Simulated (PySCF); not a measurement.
Bonds: In1-O2, In1-C11, In1-C18, In1-C25, O2-C3, O2-C4, C11-C12, C18-C19, C25-C26. C3 carries H5, H6, H7; C4 carries H8, H9, H10; C11 carries H13, H14; C12 carries H15, H16, H17; C18 carries H20, H21; C19 carries H22, H23, H24; C25 carries H27, H28; C26 carries H29, H30, H31.

PySCF 2.14 calculation with PBE0-D3(BJ)/def2-SVP structure and shielding tensors at PBE0/pcSseg-1 (def2-TZVP on In) (GIAO); fast rotation and ring inversion assumed for equivalent nuclei, scalar relativity only through the core potential, no solvent model, a single conformation.

Chemical shifts δ = σref − σ; $^{13}$C (184.41 ppm) and $^{1}$H (31.27 ppm) vs TMS; $^{17}$O (334.56 ppm) vs H2O, all at this level.

```tsv
atoms	nucleus	count	δ (ppm)
C12/C19/C26	$^{13}$C	3	13.9
H5/H6/H7/H8/H9/H10	$^{1}$H	6	3.26
H13/H14/H20/H21/H27/H28	$^{1}$H	6	?
H15/H16/H17/H22/H23/H24/H29/H30/H31	$^{1}$H	9	?
C11/C18/C25	$^{13}$C	3	4.0
O2	$^{17}$O	1	1.8
C3/C4	$^{13}$C	2	60.6
```

Estimate the values marked ?.

## Answers


- H15/H16/H17/H22/H23/H24/H29/H30/H31: 1.22 ppm, hydrogen on a carbon bonded to C
- H13/H14/H20/H21/H27/H28: 0.45 ppm, hydrogen on a carbon bonded to C, In

In is described by an effective core potential, so it has no shielding of its own here; spin–orbit effects on the atoms bonded to it, which can be large, are absent, and the values of these neighbours are rough. Shifts are as computed, not scaled to solution data. Of 1328 compounds with measured shifts, 309 miss one by over three times the rms of a fit or turn the order of signals round; such compounds aren't used in these exercises. Signals without a measured value on file couldn't be tested in this way. Experimental scales use liquid or dissolved standards, which lie at an offset from isolated H2O (liquid H2O: subtract about 36 ppm).

Run time: the PBE0/pcSseg-1 In:def2-TZVP NMR shielding run behind this (31 atoms in its input) took 2.4 min of wall time on 2 threads of Intel Xeon Platinum 8259CL, with a peak memory of 2.4 GiB. The host was shared with other jobs, which can slow a run.
